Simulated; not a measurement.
`[AlH2][C]1=C[SiH2]C1` + NH₃ → `NC1=C[SiH2]C1` + `[AlH3]`  (substitution at a C–Al bond)

Program: an electronic-structure code. Geometries: PBE0-D4/def2-TZVP. ΔE: electronic, gas phase. CBS: MP2 limit from def2 TZ/QZ plus the TZ coupled-cluster correction, frozen cores. This one scheme is used for every species. Functionals use def2-TZVPP. B3LYP here is the variant with VWN-RPA as its local correlation; programs differ in this. One conformer a species, not always the lowest.

```
          level  ΔE (kJ/mol)
          B3LYP         15.9
  HF/def2-TZVPP         12.8
CCSD/def2-TZVPP         25.3
 CCSD/CBS(def2)         27.6
```

What does CCSD(T)/CBS give? (An estimate is asked.)

Computed: +29.2 kJ/mol. The listed levels differ from it by -13.3, -16.4, -3.9, -1.6 kJ/mol.

Largest T1 diagnostic among the species: 0.012.

In def2-TZVPP, CCSD(T) changes the Hartree–Fock value by +14.1 kJ/mol (the triples alone add +1.6 kJ/mol) and MP2 changes it by +13.6 kJ/mol.

CCSD(T)/CBS has its own doubt, a few kJ/mol and more with outer-core shells, so smaller differences from it don't rank the levels.

Wall-clock times of runs on species here (4 to 12 atoms): PBE0-D4/def2-TZVPP single point (4 runs), 0.35 to 3.7 s each; CCSD(T)/def2-TZVPP single point (4 runs), 0.85 s to 2.5 min each. They ran on 2 to 4 threads of various AMD EPYC and Arm Neoverse processors (where recorded). Some hosts were shared with other jobs. The program was a development build.
